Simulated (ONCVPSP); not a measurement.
How hard is this In ONCV potential?

indium, optimised norm-conserving Vanderbilt (ONCV), made with ONCVPSP 4.0.1 (PBEsol, scalar-relativistic). Core [Kr], reference 4d10 5s2 5p1. Waves: 5s: rc 1.65 bohr, ncon 3, nbas 7, qcut 3.2 1/bohr, 1 projector; 5p: rc 2.40 bohr, ncon 3, nbas 6, qcut 3.8 1/bohr, 2 projectors, debl 0.4 Ha; 4d: rc 1.35 bohr, ncon 4, nbas 8, qcut 11.6 1/bohr, 2 projectors, debl 0.3 Ha; f scattering state at 0.04 Ha: rc 2.55 bohr, ncon 4, nbas 8, qcut 5.1 1/bohr, 3 projectors, debl 4 Ha. Local part: polynomial inside 1.10 bohr (lpopt 5, dvloc0 2 Ha). Core correction: none.

In the d channel the program set the typed energies aside and used -0.683, 0.250 Ha.

Task: For each optimised wave give the share of its norm inside rc, the residual kinetic energy above qcut (Ha) and the cutoffs (Ha) for errors of 10, 1, 0.1 and 0.01 mHa per electron.

Result:

| wave | norm inside rc | residual KE | 10 mHa | 1 mHa | 0.1 mHa | 0.01 mHa |
| --- | --- | --- | --- | --- | --- | --- |
| 5s | 0.132 | 2.7e-03 | 3.4 | 25.9 | 57.5 | 82.5 |
| 5p | 0.197 | 2.0e-05 | 1.0 | 4.4 | 6.2 | 9.1 |
| p projector 2 | 0.160 | 4.5e-05 | 1.6 | 4.7 | 6.7 | 24.9 |
| 4d | 0.696 | 1.1e-07 | 32.7 | 42.0 | 50.1 | 56.6 |
| d projector 2 | 0.035 | 1.1e-08 | 21.5 | 32.3 | 41.9 | 50.3 |
| f projector 1 | 0.000 | 1.3e-07 | 0.0 | 0.1 | 0.3 | 0.7 |
| f projector 2 | 0.254 | 1.3e-01 | 45.0 | 53.4 | 68.9 | 102.0 |
| f projector 3 | 0.168 | 1.6e+00 | 56.9 | 66.8 | 81.0 | 113.7 |

The occupied waves need 42 Ha and 58 Ha for 1 and 0.1 mHa. Rows with under 1 % of the norm inside rc give no meaningful cutoff. Note: ghosts flagged at negative energy: s at -184.4 eV, p at -11.0 eV, f at -3451.9 eV; no localised positive-energy state flagged. A true bound ghost makes a file unfit for plane-wave use. 2 of 4 tests not solved or not reliable.

The ONCVPSP run behind this took 4.7 s on one thread (processor not recorded).
